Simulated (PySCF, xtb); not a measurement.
C3H7O2, SMILES COCC[O], multiplicity 2. The values are those of a single conformer.

Harmonic wavenumbers (cm⁻¹) from GFN2-xTB run with xtb at its own minimum, in rising order: 91, 132, 180, 311, 368, 470, 672, 797, 938, 984, 1108, 1110, 1128, 1176, 1217, 1237, 1259, 1306, 1397, 1430, 1437, 1454, 1464, 2635, 2772, 2901, 2920, 2938, 2991, 3035.

### Question
What does PBE-D3(BJ)/def2-SVP (PySCF 2.14.0) give at its own minimum? (Estimate from the structure and the level; the computed values follow.)

### Answer
97, 130, 163, 294, 358, 453, 612, 775, 939, 994, 1082, 1119, 1122, 1180, 1219, 1242, 1250, 1295, 1401, 1402, 1418, 1428, 1446, 2748, 2827, 2908, 2951, 2977, 3070, 3079. Paired by order, the mean absolute difference is 23 cm⁻¹ and the zero-point energies are 59.8 and 60.0 kcal/mol.
